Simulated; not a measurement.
Reactions of `C=C(S)[SiH2]Cl`.

Isolated molecules relaxed with PBE0-D4/def2-TZVP; ΔE leaves out vibrations. CBS: MP2 limit from def2 TZ/QZ plus the TZ coupled-cluster correction, frozen cores. This one scheme is used for every species. DFT in def2-TZVPP. For Br, Ge outer-core shells are correlated without core-valence functions, which leaves a few kJ/mol of doubt a bond. Scalar relativity is left out up to krypton. One conformer a species, not always the lowest.

| reaction | CCSD(T)/CBS(def2) (kJ/mol) |
| --- | --- |
| `C=C(S)[SiH2]Cl` + `CC[NH][GeH3]` → `CC[N]([GeH3])[SiH2]Cl` + `C=CS` | -72 |
| `C=C(S)[SiH2]Cl` + `COC1OB1F` → `FB1OC1[SiH2]Cl` + `C=C(S)OC` | 14 |
| `C=C(S)[SiH2]Cl` + `S[Si](Cl)(Cl)Cl` → `Cl[SiH2]S[Si](Cl)(Cl)Cl` + `C=CS` | -59 |
| `C=C(S)[SiH2]Cl` → `C[Si]1(Cl)CS1` | -127 |
| `C=C(S)[SiH2]Cl` + `FCSS` → `SS[SiH2]Cl` + `C=C(S)CF` | ? |
| `C=C(S)[SiH2]Cl` → `C=C(S)Cl` + `[SiH2]` | 398 |
| `C=C(S)[SiH2]Cl` + `ClBBr` → `Cl[SiH2]BBr` + `C=C(S)Cl` | ? |

(1) Fill in the missing values. (An estimate is asked.)

Largest T1 diagnostic: 0.014, for `COC1OB1F`.

## Answers

(1) The calculation gave: `C=C(S)[SiH2]Cl` + `FCSS` → `SS[SiH2]Cl` + `C=C(S)CF`: -65.1 kJ/mol; `C=C(S)[SiH2]Cl` + `ClBBr` → `Cl[SiH2]BBr` + `C=C(S)Cl`: +172.1 kJ/mol.

Wall-clock times of runs on species here: PBE0-D4/def2-TZVP vibrational analysis (10 runs), 0.9 s to 1.8 min each. They ran on 2 to 4 threads of various AMD EPYC, Arm Neoverse and Intel Xeon processors (where recorded), plus one NVIDIA H100 GPU for 2 of the runs. Some shared hosts and GPUs; development build.
